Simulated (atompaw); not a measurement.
# What one change does to a pseudopotential (Pa, PAW (atompaw))

Pa (Z = 91), PAW, made with atompaw 4.2.0.5 (PBE, scalar-relativistic). Core [Xe] 4f14 5d10, reference 5f2 6s2 6p6 6d1 7s2 7p0. Waves: 6s (bound): rc 2.80 bohr; 7s (bound): rc 3.00 bohr; 6p (bound): rc 2.05 bohr; 7p (bound, empty): rc 2.50 bohr; 6d (bound): rc 3.00 bohr; 6d channel at 0.55 Ry: rc 3.00 bohr; 5f (bound): rc 3.00 bohr; 5f channel at 1.35 Ry: rc 1.95 bohr. Local part: troulliermartins scheme with l = 4 at -0.5 Ry, radius 1.95 bohr. Core correction: smooth core density matched at 2.10 bohr. Augmentation charge: sinc compensation charge, radius 2.25 bohr; PAW radius 3.00 bohr; waves and projectors: custom polynom vanderbiltortho.

All-electron outer shells of the reference configuration (PBE, scalar-relativistic, ld1.x):

```csv
shell,level (eV),outermost node (bohr),outermost maximum (bohr)
5p,-196.92,0.41,0.71
5d,-93.11,0.43,0.82
6s,-45.67,0.80,1.39
6p,-22.40,0.91,1.65
7s,-4.16,1.79,3.54
6d,-2.37,1.10,2.46
5f,-2.35,0.45,1.11
7p,-1.16,2.27,5.02
```

Change: all radii scaled by about 1.21 (s 3.40, p 2.48, d 3.64, f 3.64 bohr); local potential troulliermartins scheme with l = 4 at -0.5 Ry, radius 2.36 bohr; augmentation sinc compensation charge, radius 2.74 bohr; PAW radius 3.64 bohr; waves and projectors: custom polynom vanderbiltortho; core correction smooth core density matched at 2.56 bohr.

Cutoffs: the cutoffs (Ry, on a coarse ladder) from which the occupation-weighted sum of valence levels, in a spherical-Bessel basis at the reference potential, stays within 10 and 1 mRy of its value at 400 Ry; they do not see the model core or the augmentation charge, which bear on the density cutoff.

Question: What does the change do?

Answer: The potential gets softer (15 Ry and 25 Ry → 12 Ry and 21 Ry); the bound ghost in s disappears. A larger radius leaves more room for a smooth pseudo-wave, so fewer plane waves are needed.

| quantity | base | changed |
| --- | --- | --- |
| cutoff, loose | 15 Ry | 12 Ry |
| cutoff, tight | 25 Ry | 21 Ry |
| loose cutoff by channel (10 mRy a level) | s 6 Ry, p 10 Ry, d 8 Ry, f 12 Ry | s 6 Ry, p 10 Ry, d 6 Ry, f 8 Ry |
| bound ghosts | s | none |
| lowest overlap eigenvalue by channel | s 0.63, p 0.58, d 0.95, f 1.00 | s 0.52, p 0.70, d 0.91, f 1.00 |

 A true bound ghost makes a file unfit for plane-wave use even where its test errors are small: the radial tests pick states by their node count and pass the ghost by. The cutoffs see the waves, projectors and local potential, not the compensation charge or the core.

Of two timed runs behind this, the shorter took 12 s of wall time and the longer 13 s, on one thread (processor not recorded).
